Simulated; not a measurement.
**Reading a saddle point**

A first-order saddle point of CH8OSi2, closed shell, PBE0-D4/def2-TZVP, with one imaginary mode of 1452i cm⁻¹:

| atom | x (Å) | y (Å) | z (Å) |
| --- | --- | --- | --- |
| Si1 | -0.9030 | -0.2512 | 0.3563 |
| C2 | 1.0693 | -0.6817 | 1.0073 |
| O3 | -1.2506 | -1.7797 | 0.2382 |
| H4 | 0.0940 | -1.5218 | 0.6844 |
| H5 | -1.4189 | 0.5666 | 1.4964 |
| Si6 | -0.5090 | 1.1147 | -1.5162 |
| H7 | 1.3712 | -1.2923 | 1.8632 |
| H8 | 1.8114 | -0.7318 | 0.2129 |
| H9 | 1.0325 | 0.3438 | 1.4029 |
| H10 | 0.3615 | 0.4084 | -2.4919 |
| H11 | -1.8102 | 1.4433 | -2.1575 |
| H12 | 0.1516 | 2.3817 | -1.0959 |

Computed with an electronic-structure code (basis: def2-TZVPP and def2-QZVPP); correlated methods freeze the cores. Extrapolation: Hartree–Fock as exp(−7.88 √X), correlation as X^−2.97.

Task: Which contacts change along the imaginary mode, and what lies on either side? (A judgement: the text doesn't fix the answer.)

Result: Computed: The step is CH₈OSi₂ ([CH3][SiH]([OH])[SiH3]) → Si₂H₄O ([O][SiH][SiH3]) + CH₄, with the molecules in contact on both sides. Shortening one way: C2–H4; lengthening the same way: Si1–C2, O3–H4.
| pair | one side (Å) | saddle (Å) | other side (Å) |
| --- | --- | --- | --- |
| C2–H4 | 3.24 | 1.33 | 1.09 |
| Si1–C2 | 1.87 | 2.12 | 3.20 |
| O3–H4 | 0.96 | 1.44 | 2.97 |

Task: Which side is lower, and how far does the saddle lie above each? (An estimate is asked for; the value comes from the calculation.)

Result: Computed: The side with Si1–C2, O3–H4 short is lower by 167.5 kJ/mol; the saddle lies 289.4 kJ/mol above it and 121.9 kJ/mol above the other (CCSD(T) at an estimated basis limit (MP2 extrapolated from triple and quadruple zeta, plus CCSD(T) − MP2 in triple zeta); electronic energies).

The T1 diagnostic stays at or below 0.018.

Labels in which every atom is bracketed show which atoms are joined, not bond orders.

For scale, one of the runs: CCSD(T)/def2-TZVPP, 258 basis functions (an equivalent command: `dft run in.yaml --threads 4`). Time: 110 s of wall clock on 4 CPU threads; the host was shared. Peak host memory: 5.6 GiB.
